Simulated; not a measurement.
Starting geometry of a relaxation: C3H8Si (intended: SMILES C/C=C\[SiH3]), torsions set: H5-C1-C2-C3 = 0 deg, C2-C3-Si4-H10 = 0 deg.

```xyz
12

C     -1.0009    -1.1971     0.4268
C     -1.1796     0.2666     0.1441
C     -0.1724     1.0833    -0.2026
Si     1.5924     0.5398    -0.3874
H      0.0672    -1.4731     0.3036
H     -1.3079    -1.4247     1.4693
H     -1.6068    -1.7995    -0.2823
H     -2.1790     0.6841     0.2253
H     -0.3886     2.1302    -0.3897
H      1.6958    -0.8980    -0.0974
H      2.4364     1.2911     0.5533
H      2.0434     0.7972    -1.7630
```
Charge 0, spin multiplicity 1.

The numbers are results of PBE/def2-TZVP, restricted, not measurements.

After 7 energy evaluations the energy has fallen by 14.68 kJ/mol and the intended bonds are there. The end point (Cs): minimum. The set torsions now read 0, 0°.

Final geometry:
Bonds (Å): C1–C2 1.496, C1–H5 1.097, C1–H6 1.102, C1–H7 1.102, C2–C3 1.345, C2–H8 1.098, C3–Si4 1.868, C3–H9 1.098, Si4–H10 1.495, Si4–H11 1.498, Si4–H12 1.498; angles (°): C2–C1–H5 112.7, C2–C1–H6 110.5, C2–C1–H7 110.5, H5–C1–H6 108.4, H5–C1–H7 108.4, H6–C1–H7 106.1, C1–C2–C3 127.7, C1–C2–H8 114.5, C3–C2–H8 117.8, C2–C3–Si4 129.3, C2–C3–H9 116.2, Si4–C3–H9 114.4, C3–Si4–H10 113.3, C3–Si4–H11 109.8, C3–Si4–H12 109.8, H10–Si4–H11 108.3, H10–Si4–H12 108.3, H11–Si4–H12 107.2.

Bonds are judged by distance (1.2 times the sum of covalent radii, 1.32 for bridging hydrogen, 1.5 where pieces are held stiffly; atoms across a flat four-ring of two O, N, S or halogen bridges, and doubly bridged s-block atoms, are not joined).
